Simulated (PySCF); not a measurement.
## Trend along the sixth-period p block: MH molecules

PBE with double-zeta basis sets in PySCF, for the lowest determinant that a PBE0 search found; no spin–orbit coupling. De refers to high-spin ground-configuration atoms. A positive dipole means M(−)H(+).

| M | basis | state (unpaired electrons) | Re (Å) | ωe (cm⁻¹) | De (eV) | μ (D) |
| --- | --- | --- | --- | --- | --- | --- |
| Tl | def2-SVP | singlet (closed shell) | 1.943 | 1315 | 2.51 | -1.32 |
| Pb | def2-SVP | doublet (π ↑) | 1.882 | 1539 | 2.47 | -1.03 |
| Bi | cc-pVDZ-PP/cc-pVDZ | triplet (π ↑↑) | 1.824 | 1734 | 2.43 | -0.67 |
| At | def2-SVP | singlet (closed shell) | 1.724 | 2086 | 3.10 | 0.15 |

The shortest bond is that of HAt (1.724 Å), the longest that of TlH (1.943 Å).

The rows differ in basis set, which adds steps of its own.

The state changes along the series, so neighbouring rows are not always alike in their bonding.

These are scalar-relativistic numbers at best; spin–orbit coupling would shift them, the dissociation energy most. States were picked by a PBE0 search and need not be the measured ground states.
